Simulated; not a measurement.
Mulliken charges of CH3GeNO, SMILES `O=C=[N][GeH3]` from r2SCAN/def2-TZVPP (PBE0-D4/def2-TZVP geometry).

```csv
atom,x (Å),y (Å),z (Å),charge (e)
O1,1.224,-2.154,1.633,-0.246
C2,0.964,-1.199,1.015,0.299
N3,0.770,-0.193,0.395,-0.343
Ge4,-0.495,0.699,-0.589,0.293
H5,0.169,2.004,-1.028,-0.001
H6,-1.705,0.956,0.317,-0.001
H7,-0.866,-0.180,-1.789,-0.001
```

Question: By hand: the dipole of these point charges (1 e Å = 4.8032 D).

Answer: Σ q r = (-0.420, 0.440, -0.404) e Å, of length 0.730 e Å = 3.51 D.

Question: How does the dipole of the full density compare? (Best estimate.)

Answer: The calculation gave: (-0.329, 0.359, -0.324) e Å, 2.81 D; the point charges give 1.25 times that, at 1° from its direction.

Point charges leave out the atoms' own dipoles, such as those of lone pairs, and Mulliken's split depends on the basis, so the two needn't agree.

Wall times of runs on this molecule (7 atoms): PBE0-D4/def2-TZVPP single point, 1.9 s; PBE0-D4/def2-TZVP relaxation, 21 s; PBE0-D4/def2-TZVP vibrational analysis, 85 s. They ran on 2 threads of AMD EPYC 7R13. The hosts were shared, so the times are rough. The program was a development build.
